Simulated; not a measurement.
All-electron atom: Cf3+ in [Rn] 5f8.5 7s0.5 (fractional occupations, a model configuration).

Method: Dirac Kohn-Sham, LDA (Slater exchange, Perdew-Wang correlation), spin-unpolarised, spherical densities, point nucleus; open shells fill j = l - 1/2 first; computed with a radial shooting solver on a logarithmic mesh with Libxc functionals.

Energy parts (Ry):
total: -66182.5159
kinetic: 84514.6937
electron-nucleus: -173881.8459
Hartree: 24229.2332
exchange-correlation: -1044.5969

Orbitals (lengths in bohr, moments of r in powers of bohr; <r^-3> diverges for s and p1/2):
| orbital | occ. | eigenvalue (Ry) | <r^4> | <r^-3> | small-component weight |
|---|---|---|---|---|---|
| 1s1/2 | 2 | -9950.856 | 1.383e-07 | - | 1.48e-01 |
| 2s1/2 | 2 | -1906.368 | 0.00001815 | - | 3.54e-02 |
| 2p1/2 | 2 | -1841.517 | 0.00001019 | - | 3.55e-02 |
| 2p3/2 | 4 | -1454.344 | 0.00002159 | 44540 | 2.92e-02 |
| 3s1/2 | 2 | -492.4781 | 0.0006453 | - | 1.23e-02 |
| 3p1/2 | 2 | -463.1009 | 0.0005412 | - | 1.22e-02 |
| 3p3/2 | 4 | -372.4100 | 0.0009335 | 11360 | 1.03e-02 |
| 3d3/2 | 4 | -327.2525 | 0.0005805 | 2036 | 1.02e-02 |
| 3d5/2 | 6 | -309.5772 | 0.0006754 | 1506 | 9.78e-03 |
| 4s1/2 | 2 | -131.6718 | 0.01270 | - | 4.56e-03 |
| 4p1/2 | 2 | -118.2268 | 0.01273 | - | 4.46e-03 |
| 4p3/2 | 4 | -93.81438 | 0.02072 | 3103 | 3.73e-03 |
| 4d3/2 | 4 | -72.84715 | 0.02091 | 529.6 | 3.52e-03 |
| 4d5/2 | 6 | -68.47266 | 0.02380 | 380.1 | 3.35e-03 |
| 4f5/2 | 6 | -40.82265 | 0.02276 | 97.59 | 3.01e-03 |
| 4f7/2 | 8 | -39.62340 | 0.02420 | 90.52 | 2.94e-03 |
| 5s1/2 | 2 | -31.89874 | 0.2105 | - | 1.57e-03 |
| 5p1/2 | 2 | -26.42881 | 0.2454 | - | 1.46e-03 |
| 5p3/2 | 4 | -20.17617 | 0.4044 | 790.5 | 1.19e-03 |
| 5d3/2 | 4 | -12.23971 | 0.6317 | 115.0 | 9.81e-04 |
| 5d5/2 | 6 | -11.30910 | 0.7309 | 81.03 | 9.22e-04 |
| 6s1/2 | 2 | -6.42262 | 4.802 | - | 3.91e-04 |
| 6p1/2 | 2 | -4.76693 | 7.406 | - | 3.19e-04 |
| 6p3/2 | 4 | -3.71391 | 13.67 | 126.6 | 2.34e-04 |
| 5f5/2 | 6 | -2.70090 | 4.096 | 11.22 | 4.97e-04 |
| 5f7/2 | 2.5 | -2.56976 | 4.621 | 10.12 | 4.75e-04 |
| 7s1/2 | 0.5 | -1.85347 | 129.7 | - | 7.97e-05 |

The highest occupied level is 7s1/2 at -25.218 eV. Summed over all electrons, <r^2> = 52.29 bohr^2, which gives a Langevin (diamagnetic) susceptibility term of -41.4 x 10^-6 cm^3/mol.

The run behind this took 0.19 s of wall time on one thread (processor not recorded).
